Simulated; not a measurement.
Results of a calculation; reference values are marked as such.
Species: Rn. Configuration: [Xe] 4f14 5d10 6s1 6p6 7p1 (not the ground configuration).

Level of theory: Dirac Kohn-Sham, LDA (Slater exchange, Perdew-Wang correlation), spin-unpolarised, spherical densities, point nucleus; open shells fill j = l - 1/2 first (a radial shooting solver on a logarithmic mesh with Libxc functionals).

Energy parts (eV):
| part | energy |
|---|---|
| total | -642409.94 |
| kinetic | 762371.14 |
| electron-nucleus | -1637748.16 |
| Hartree | 244168.96 |
| exchange-correlation | -11201.88 |

Orbitals (lengths in bohr, moments of r in powers of bohr; r(90%) holds 90 % of the orbital's charge):
orbital  occ.  eigenvalue (eV)       <r^4>      <r>  r(90%)
1s1/2       2        -98387.51   2.784e-07  0.01504  0.0277
2s1/2       2        -17905.25  0.00003907  0.06252  0.0984
2p1/2       2        -17228.11  0.00002277  0.05104  0.0858
2p3/2       4        -14479.26  0.00003894  0.06047  0.0982
3s1/2       2        -4395.307    0.001401   0.1626   0.240
3p1/2       2        -4088.333    0.001203   0.1533   0.231
3p3/2       4        -3466.702    0.001782   0.1704   0.255
3d3/2       4        -2968.277    0.001150   0.1475   0.229
3d5/2       6        -2838.087    0.001291   0.1527   0.236
4s1/2       2        -1052.125     0.02973   0.3566   0.511
4p1/2       2        -917.0242     0.03088   0.3564   0.517
4p3/2       4        -760.5048     0.04470   0.3919   0.567
4d3/2       4        -541.8800     0.04940   0.3926   0.584
4d5/2       6        -512.7280     0.05496   0.4036   0.599
4f5/2       6        -227.0166     0.07015   0.4044   0.635
4f7/2       8        -219.9707     0.07410   0.4102   0.644
5s1/2       2        -207.9498      0.6216   0.7687    1.09
5p1/2       2        -158.8661      0.7930   0.8104    1.16
5p3/2       4        -125.8584       1.184   0.8950    1.28
5d3/2       4         -55.5845       2.562    1.055    1.56
5d5/2       6         -51.1114       2.928    1.089    1.61
6s1/2       1         -27.8118       20.56    1.823    2.62
6p1/2       2         -15.8318       40.72    2.126    3.11
6p3/2       4         -11.6835       69.60    2.419    3.55
7p1/2       1          -1.3569        6067    7.396    11.0
7p3/2       0          -1.1139        8989    8.237    12.1

The highest occupied level is 7p1/2 at -1.357 eV. Summed over all electrons, <r^2> = 128.8 bohr^2, which gives a Langevin (diamagnetic) susceptibility term of -102 x 10^-6 cm^3/mol.

Cost: the calculation behind this needed 0.2 s of wall time on one thread (processor not recorded).
